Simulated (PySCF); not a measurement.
NMR data simulated for an unnamed compound:

1H NMR (400 MHz, computed): δ 9.05 (d, 1H), 7.92 (m, 1H), 7.65 (d, 1H), 7.43 (m, 1H), 5.45 (s, 2H), 3.13 (br s, 1H).

13C{1H} NMR (computed): δ 168.6 (C), 155.3 (CH), 140.3 (CH), 134.9 (CH), 128.8 (CH).

Averaged over atoms made equivalent by symmetry, fast rotation or ring inversion, a single conformation, non-relativistic, in vacuum. GFN2-xTB structure; shielding tensors at PBE0/pcSseg-1 (GIAO); PySCF.

Referencing at the same level of theory: 1H (31.72 ppm) and 13C (186.93 ppm) vs TMS.

Q: Which of these does the molecule contain: an OH group, a Si–H bond, a heteroaromatic ring, a Si–CH3 group, an aldehyde, a tert-butyl group?

A: 
- An OH group: yes (δH 3.13 (br s)).
- A Si–H bond: yes (δH 5.45 (s)).
- A heteroaromatic ring: yes.
- A Si–CH3 group: no.
- An aldehyde: no.
- A tert-butyl group: no.

The data belong to SMILES O[SiH2]c1ccccn1, C5H7NOSi; they needn't prove each group on their own.

Carbon signals by region: 1 in the far downfield region (above 160 ppm), 4 in the sp2 and nitrile region (100–160 ppm). Above 160 ppm: 168.6, substituted aromatic carbon next to a ring nitrogen.

The OH or NH signal is concentration- and solvent-dependent in practice; the value given is the gas-phase one. Shifts are as computed. Against solution values, carbons near 30 ppm lie about +3 ppm off and those near 130 ppm about +5 ppm. Of 1309 compounds with measured shifts, 239 miss one by over three times the rms of a fit or turn the order of signals round; such compounds aren't used in these exercises. Multiplicities follow the n + 1 count of equivalent neighbours, as no J values were calculated; m marks all less simple cases, F and P coupling included.

Run time: the PBE0/pcSseg-1 NMR shielding run behind this (15 atoms in its input) took 56 s (wall time) on one thread of Arm Neoverse N1, with a peak memory of 0.8 GiB. The host was shared with other jobs, which can slow a run.
